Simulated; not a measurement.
Values are calculated unless marked as measured or tabulated.
Valence configurations of neutral thorium (all share [Rn]). Level of theory: scalar-relativistic Kohn-Sham, r2SCAN, spin-polarised, spherical densities, finite nucleus; open shells are filled with parallel spins first (spin-orbit coupling, left out, can overturn this in heavy ions); meta-GGA in the generalised Kohn-Sham scheme; Fermi nuclear charge, rms radius 5.7848 fm (a radial shooting solver on a logarithmic mesh with Libxc functionals). Energies are relative to 6d2 7s2; eigenvalues in eV for spin up.

[
 {"valence": "6d2 7s2", "E (eV)": "0.000", "moment (Bohr magnetons)": "2", "e(5f)": "-", "e(6d)": "-3.568", "e(7p)": "-", "e(7s)": "-4.870"},
 {"valence": "5f1 6d1 7s2", "E (eV)": "0.644", "moment (Bohr magnetons)": "2", "e(5f)": "-1.312", "e(6d)": "-2.666", "e(7p)": "-", "e(7s)": "-4.386"},
 {"valence": "5f1 6d2 7s1", "E (eV)": "1.070", "moment (Bohr magnetons)": "4", "e(5f)": "-0.396", "e(6d)": "-2.390", "e(7p)": "-", "e(7s)": "-4.409"},
 {"valence": "6d4", "E (eV)": "1.335", "moment (Bohr magnetons)": "4", "e(5f)": "-", "e(6d)": "-2.487", "e(7p)": "-", "e(7s)": "-"},
 {"valence": "6d1 7s2 7p1", "E (eV)": "2.528", "moment (Bohr magnetons)": "2", "e(5f)": "-", "e(6d)": "-5.023", "e(7p)": "-2.338", "e(7s)": "-6.066"},
 {"valence": "6d1 7s1 7p2", "E (eV)": "4.613", "moment (Bohr magnetons)": "4", "e(5f)": "-", "e(6d)": "-5.935", "e(7p)": "-2.999", "e(7s)": "-6.988"},
 {"valence": "5f2 6d2", "E (eV)": "5.304", "moment (Bohr magnetons)": "4", "e(5f)": "-0.179", "e(6d)": "-2.718", "e(7p)": "-", "e(7s)": "-"},
 {"valence": "7s2 7p2", "E (eV)": "5.395", "moment (Bohr magnetons)": "2", "e(5f)": "-", "e(6d)": "-", "e(7p)": "-3.189", "e(7s)": "-7.068"}
]

NIST lists [Rn] 6d2 7s2 as the ground configuration; this level of theory agrees among the configurations tried. The energies are those of spherical high-spin densities, not of single terms. No valid solution was reached for [Rn] 5f1 6d3; [Rn] 5f1.5 6d2 7s0.5.

Timing: 10 timed runs behind this (2 unconverged or failed) lasted 0.35 to 4.2 s of wall time each (median 0.38 s), on one thread (processor not recorded).
